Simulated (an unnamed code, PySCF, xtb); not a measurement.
Breaking the Ge1–H3 bond in BrGeH3 (SMILES [GeH3][Br]) (multiplicity 1 held, fragments rigid). Energies count from the point at 1.533 Å.
Geometry at that point (charge 0, multiplicity 1):
```xyz
5

Ge    -1.1456     0.0468     0.0046
Br     1.1842    -0.0484    -0.0048
H     -1.5399     1.4838    -0.3541
H     -1.6070    -0.3323     1.4163
H     -1.6424    -0.9559    -1.0428
```

```json
[
 {"level": "GFN2-xTB", "energy at R = 4.905 Å (eV)": "4.022", "cost": "-"},
 {"level": "R-HF/3-21G", "energy at R = 4.905 Å (eV)": "7.567", "cost": "-"},
 {"level": "R-HF/cc-pVTZ", "energy at R = 4.905 Å (eV)": "7.249", "cost": "-"},
 {"level": "U-PBE/cc-pVTZ", "energy at R = 4.905 Å (eV)": "3.570", "cost": "-"},
 {"level": "U-r2SCAN/cc-pVTZ", "energy at R = 4.905 Å (eV)": "3.644", "cost": "-"},
 {"level": "R-B3LYP/LANL2DZ", "energy at R = 4.905 Å (eV)": "5.458", "cost": "-"},
 {"level": "U-B3LYP/cc-pVTZ", "energy at R = 4.905 Å (eV)": "3.695", "cost": "-"},
 {"level": "R-wB97X-V/cc-pVTZ", "energy at R = 4.905 Å (eV)": "6.653", "cost": "×2"},
 {"level": "U-wB97X-V/cc-pVTZ", "energy at R = 4.905 Å (eV)": "3.830", "cost": "-"},
 {"level": "U-MP2/cc-pVTZ", "energy at R = 4.905 Å (eV)": "3.652", "cost": "-"},
 {"level": "R-SCS-MP2/cc-pVTZ", "energy at R = 4.905 Å (eV)": "4.643", "cost": "-"},
 {"level": "U-SCS-MP2/cc-pVTZ", "energy at R = 4.905 Å (eV)": "3.774", "cost": "-"},
 {"level": "R-CCSD/cc-pVTZ", "energy at R = 4.905 Å (eV)": "4.255", "cost": "-"},
 {"level": "U-CCSD/cc-pVTZ", "energy at R = 4.905 Å (eV)": "3.752", "cost": "-"},
 {"level": "R-CCSD(T)/cc-pVTZ", "energy at R = 4.905 Å (eV)": "3.342", "cost": "×3"},
 {"level": "U-CCSD(T)/cc-pVTZ", "energy at R = 4.905 Å (eV)": "3.754", "cost": "-"},
 {"level": "CASSCF(2,2)/cc-pVTZ", "energy at R = 4.905 Å (eV)": "3.398", "cost": "-"},
 {"level": "SC-NEVPT2 on CASSCF(2,2)/cc-pVTZ", "energy at R = 4.905 Å (eV)": "3.615", "cost": "-"},
 {"level": "FIC-NEVPT4(SD) on CASSCF(2,2)/cc-pVTZ", "energy at R = 4.905 Å (eV)": "3.746", "cost": "-"},
 {"level": "FIC-MRCISD+Q on CASSCF(2,2)/cc-pVTZ", "energy at R = 4.905 Å (eV)": "3.768", "cost": "-"}
]
```

The rows run from 3.342 (R-CCSD(T)/cc-pVTZ) to 7.567 eV (R-HF/3-21G). In cc-pVTZ the value moves R-HF 7.249, R-CCSD 4.255, R-CCSD(T) 3.342, a shift of -3.907 from R-HF to R-CCSD(T). At this stretch coupled cluster on a closed-shell reference breaks down: R-CCSD ends too high and R-CCSD(T) falls too low (U-CCSD(T) gives 3.754, FIC-MRCISD+Q 3.768 eV), which is a failure of the method and not the bond's true energy. The 4 U-functionals in cc-pVTZ without D3 or D4 span 0.260, from U-PBE to U-wB97X-V.

Restricted levels (R-, RO-) in cc, def2 and unpolarised 6-31G sets keep to the state of the molecule at rest. U- levels take the lowest unrestricted solution at each point, which mixes spins at long bonds. Active spaces are followed from a long bond inwards. Levels need not reach the same state.

Correlated levels freeze the cores. Filled d and f shells under p-block atoms count as core. Rows in 3-21G, LANL2DZ carry no dispersion term and start afresh at each structure; the Pople sets are all-electron and without relativity. LANL2DZ brings its own core potentials from Na on.

Doubts at one or more of the structures used: a restricted determinant that unrestricted orbitals would lower (R-HF/3-21G, R-HF/cc-pVTZ, R-wB97X-V/cc-pVTZ, R-SCS-MP2/cc-pVTZ, R-CCSD/cc-pVTZ, R-CCSD(T)/cc-pVTZ); a spin-contaminated determinant (U-PBE/cc-pVTZ, U-r2SCAN/cc-pVTZ, U-B3LYP/cc-pVTZ, U-wB97X-V/cc-pVTZ, U-MP2/cc-pVTZ, U-SCS-MP2/cc-pVTZ, U-CCSD/cc-pVTZ, U-CCSD(T)/cc-pVTZ); other coupled-cluster roots lie near (R-CCSD/cc-pVTZ, R-CCSD(T)/cc-pVTZ); T1 above 0.05 (R-CCSD/cc-pVTZ, R-CCSD(T)/cc-pVTZ).

Codes used: unnamed code; PySCF for 3-21G rows, LANL2DZ rows; xtb for the GFN methods. Values without a source in brackets are computed. The GFN methods have no spin term and hold the electronic entropy of 300 K.

Costs are rough ratios of core time to R-PBE/cc-pVTZ (about 4 s over the structures, on one shared machine); a dash marks a level with no comparable run of its own.
